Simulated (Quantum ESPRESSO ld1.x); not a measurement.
Md3+, configuration [Xe] 4f14 5d10 5f12 6p6 6d2 (not the ground configuration).

Method: Dirac Kohn-Sham, BLYP, spin-unpolarised, spherical densities, point nucleus; open shells are shared between the two j in proportion to 2j + 1; computed with ld1.x of Quantum ESPRESSO 7.5.

Energy parts (eV):
total: -975602
kinetic: 1275609
electron-nucleus: -2590529
Hartree: 354903
exchange-correlation: -15585

Orbitals (lengths in bohr, moments of r in powers of bohr; r(90%) holds 90 % of the orbital's charge):
| orbital | occ. | eigenvalue (eV) | <r^4> | r(90%) | <r> | small-component weight |
|---|---|---|---|---|---|---|
| 1s1/2 | 2 | -146295.188 | 1.160e-07 | 0.0221 | 0.01177 | 1.60e-01 |
| 2s1/2 | 2 | -28372.929 | 0.00001496 | 0.0775 | 0.04852 | 3.84e-02 |
| 2p1/2 | 2 | -27420.479 | 8.310e-06 | 0.0665 | 0.03875 | 3.86e-02 |
| 2p3/2 | 4 | -21248.734 | 0.00001881 | 0.0819 | 0.05031 | 3.11e-02 |
| 3s1/2 | 2 | -7394.072 | 0.0005326 | 0.188 | 0.1271 | 1.34e-02 |
| 3p1/2 | 2 | -6965.026 | 0.0004444 | 0.181 | 0.1188 | 1.33e-02 |
| 3p3/2 | 4 | -5508.172 | 0.0008032 | 0.209 | 0.1394 | 1.11e-02 |
| 3d3/2 | 4 | -4862.503 | 0.0004956 | 0.186 | 0.1196 | 1.10e-02 |
| 3d5/2 | 6 | -4585.484 | 0.0005824 | 0.194 | 0.1255 | 1.05e-02 |
| 4s1/2 | 2 | -2009.075 | 0.01034 | 0.393 | 0.2741 | 5.02e-03 |
| 4p1/2 | 2 | -1811.380 | 0.01030 | 0.393 | 0.2711 | 4.91e-03 |
| 4p3/2 | 4 | -1414.101 | 0.01737 | 0.448 | 0.3104 | 4.07e-03 |
| 4d3/2 | 4 | -1110.575 | 0.01726 | 0.449 | 0.3037 | 3.85e-03 |
| 4d5/2 | 6 | -1040.645 | 0.01977 | 0.464 | 0.3149 | 3.66e-03 |
| 4f5/2 | 6 | -640.582 | 0.01816 | 0.456 | 0.2971 | 3.31e-03 |
| 4f7/2 | 8 | -621.042 | 0.01936 | 0.463 | 0.3024 | 3.23e-03 |
| 5s1/2 | 2 | -493.284 | 0.1666 | 0.783 | 0.5557 | 1.76e-03 |
| 5p1/2 | 2 | -411.564 | 0.1919 | 0.813 | 0.5721 | 1.65e-03 |
| 5p3/2 | 4 | -307.594 | 0.3275 | 0.929 | 0.6539 | 1.33e-03 |
| 5d3/2 | 4 | -190.051 | 0.4942 | 1.03 | 0.7119 | 1.11e-03 |
| 5d5/2 | 6 | -174.703 | 0.5757 | 1.07 | 0.7392 | 1.04e-03 |
| 6p1/2 | 2 | -73.266 | 5.545 | 1.89 | 1.318 | 3.69e-04 |
| 6p3/2 | 4 | -55.370 | 10.76 | 2.23 | 1.554 | 2.65e-04 |
| 5f5/2 | 5.14286 | -44.663 | 2.584 | 1.54 | 0.9888 | 6.02e-04 |
| 5f7/2 | 6.85714 | -42.279 | 2.912 | 1.59 | 1.015 | 5.75e-04 |
| 6d3/2 | 0.8 | -27.715 | 40.10 | 3.12 | 2.105 | 1.39e-04 |
| 6d5/2 | 1.2 | -26.296 | 47.79 | 3.26 | 2.203 | 1.26e-04 |

The highest occupied level is 6d5/2 at -26.296 eV. The density falls to 0.001 e/bohr^3 at r = 3.72 bohr.

Time and hardware: the run behind this took 2.4 s on one thread (processor not recorded).
